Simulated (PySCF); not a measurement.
SMILES N#Cc1cc(ccc1)B (C7H6BN) (GFN2-xTB optimised geometry):

```
15

B     -1.399    -2.489    -0.001
C     -0.619    -1.152    -0.001
C      0.784    -1.118    -0.001
C      1.487     0.074    -0.001
C      0.812     1.281     0.000
C     -0.585     1.281     0.000
C     -1.289     2.508     0.000
N     -1.859     3.502    -0.001
C     -1.286     0.078     0.000
H     -2.567    -2.484     0.002
H     -0.817    -3.502    -0.004
H      1.326    -2.052    -0.002
H      2.567     0.067    -0.001
H      1.348     2.218     0.000
H     -2.366     0.100     0.000
```

Level of theory: B3LYP/def2-TZVP in PySCF.

Q: What are the frontier orbital energies and the dipole moment?

A: HOMO-2 -9.31 eV, HOMO-1 -8.19 eV, HOMO -7.78 eV, LUMO -2.77 eV, LUMO+1 -1.81 eV; dipole moment 4.10 D.

On the same geometry PBE/def2-TZVP in PySCF gives HOMO-2 -8.13 eV, HOMO-1 -7.48 eV, HOMO -7.05 eV, LUMO -3.49 eV, LUMO+1 -2.54 eV; dipole moment 3.94 D.

Meta-Löwdin charges at B3LYP/def2-TZVP: B1 -0.01, C2 -0.08, C3 -0.06, C4 -0.11, C5 -0.07, C6 -0.03, C7 0.11, N8 -0.22, C9 -0.06, H10 0.01, H11 0.01, H12 0.13, H13 0.13, H14 0.14, H15 0.13.
